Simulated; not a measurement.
The numbers below are computed, except where a source is named.
All-electron atom: Po III in [Xe] 4f14 5d9 6s1 6p4 (not the ground configuration).

Level of theory: Dirac Kohn-Sham, PBE, spin-unpolarised, spherical densities, point nucleus; open shells are shared between the two j in proportion to 2j + 1 (a radial shooting solver on a logarithmic mesh with Libxc functionals).

Energy parts (eV):
| part | energy |
|---|---|
| total | -605320.50 |
| kinetic | 711532.87 |
| electron-nucleus | -1535649.70 |
| Hartree | 229846.72 |
| exchange-correlation | -11050.38 |

Orbitals (lengths in bohr, moments of r in powers of bohr; <r^-3> diverges for s and p1/2; r(max) is where P^2 peaks; r(90%) holds 90 % of the orbital's charge):
orbital,occ.,eigenvalue (eV),r(90%),<r^4>,<r^-3>,r(max)
1s1/2,2,-93141.59,0.0285,3.131e-07,-,0.009468
2s1/2,2,-16816.61,0.102,0.00004441,-,0.05545
2p1/2,2,-16162.62,0.0887,0.00002605,-,0.04041
2p3/2,4,-13705.59,0.101,0.00004326,25470,0.04836
3s1/2,2,-4101.195,0.248,0.001597,-,0.1561
3p1/2,2,-3806.039,0.239,0.001378,-,0.1452
3p3/2,4,-3253.969,0.263,0.002000,6077,0.1612
3d3/2,4,-2773.327,0.237,0.001301,1070,0.1250
3d5/2,6,-2656.789,0.243,0.001452,863.6,0.1293
4s1/2,2,-974.3754,0.530,0.03440,-,0.3500
4p1/2,2,-845.5435,0.538,0.03602,-,0.3472
4p3/2,4,-708.5630,0.587,0.05121,1516,0.3793
4d3/2,4,-499.7944,0.607,0.05781,244.1,0.3696
4d5/2,6,-474.2398,0.623,0.06408,192.3,0.3793
4f5/2,6,-202.7270,0.672,0.08862,43.56,0.3325
5s1/2,2,-197.5687,1.15,0.7590,-,0.7533
4f7/2,8,-196.7437,0.681,0.09359,41.18,0.3369
5p1/2,2,-152.0785,1.23,0.9884,-,0.7858
5p3/2,4,-124.5970,1.35,1.447,301.3,0.8601
5d3/2,3.6,-59.9407,1.67,3.344,35.40,0.9736
5d5/2,5.4,-56.3112,1.72,3.798,27.40,1.001
6s1/2,1,-37.2416,2.74,24.32,-,1.725
6p1/2,1.33333,-26.1767,3.18,44.19,-,1.948
6p3/2,2.66667,-22.5055,3.52,65.89,39.70,2.159

The highest occupied level is 6p3/2 at -22.506 eV. The density falls to 0.001 e/bohr^3 at r = 4.14 bohr.

Timing: the run behind this took 0.25 s on one thread (processor not recorded).
